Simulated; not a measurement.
A nudged elastic band was laid between two geometries of C₂H₁₀S₂Si₂ (16 atoms, charge 0, multiplicity 1).

Method: RKS revPBE/STO-3G.

```yaml
movable_images: 5
climbing_image: yes
spring: 5.0 eV/Å²
optimiser: quadratic models (default)
start_path: through a guess of the saddle point
force_threshold: 0.05 eV/Å
iteration_limit: 57
end_points: relaxed
```

Image 0:

```xyz
16
Properties=species:S:1:pos:R:3
Si 1.461 -1.817 -0.577
C 1.083 0.048 -0.633
C -0.126 0.533 0.255
Si -1.823 -0.130 -0.331
S -0.057 2.416 0.279
S -1.228 2.848 1.983
H 0.444 -2.584 -1.285
H 2.751 -2.062 -1.209
H 1.519 -2.276 0.806
H 0.913 0.352 -1.687
H 1.997 0.587 -0.305
H 0.053 0.184 1.299
H -1.980 0.109 -1.760
H -1.939 -1.563 -0.078
H -2.894 0.549 0.386
H -0.198 2.784 2.901
```

Image 6:

```xyz
16
Properties=species:S:1:pos:R:3
Si 1.481 -1.580 -0.422
C 0.807 0.188 -0.225
C -0.603 0.319 0.464
Si -2.051 -0.364 -0.583
S -1.034 2.094 0.880
S 0.573 2.644 2.141
H 0.772 -2.304 -1.469
H 2.894 -1.519 -0.780
H 1.346 -2.314 0.830
H 0.790 0.690 -1.214
H 1.534 0.755 0.398
H -0.573 -0.256 1.418
H -2.057 0.258 -1.901
H -1.918 -1.807 -0.742
H -3.319 -0.086 0.081
H 1.337 3.260 1.168
```

Problem. What changes between the two ends?

Solution. No bond is made or broken. The dihedral H12–C3–S5–S6 goes from -45 to 60°.

Problem. Give the energies along the band, and the barrier.

Solution. The run converged. The highest image is number 2 of 0 to 6, 0.4 kcal/mol above the first end and 2.0 kcal/mol above the last; the last end lies 1.6 kcal/mol below the first. A vibrational analysis at the climbing image gives no mode beyond 40i cm⁻¹: the surface is too flat there to confirm a saddle point. Limits of this set-up: minimal basis.

```
image  path coordinate (Å)  energy (kcal/mol)  dihedral H12–C3–S5–S6 (°)
    0                 0.00                0.0                        -45
    1                 0.72                0.2                        -27
    2                 1.44                0.4                        -10
    3                 2.16                0.1                          8
    4                 2.88               -0.6                         27
    5                 3.60               -1.3                         44
    6                 4.32               -1.6                         60
```

Problem. What is the geometry of the highest image?

Solution. 
```xyz
16
Properties=species:S:1:pos:R:3
Si 1.472 -1.739 -0.479
C 0.985 0.100 -0.562
C -0.321 0.513 0.218
Si -1.935 -0.243 -0.476
S -0.458 2.397 0.255
S -0.681 2.749 2.324
H 0.561 -2.566 -1.259
H 2.818 -1.901 -1.016
H 1.460 -2.201 0.903
H 0.887 0.399 -1.627
H 1.833 0.693 -0.159
H -0.213 0.194 1.279
H -2.087 0.117 -1.880
H -1.936 -1.698 -0.363
H -3.071 0.275 0.275
H 0.665 2.887 2.609
```

The run took 2.9 min on 1 thread of Arm Neoverse V2, with other jobs on the host, peak memory 0.11 GiB.
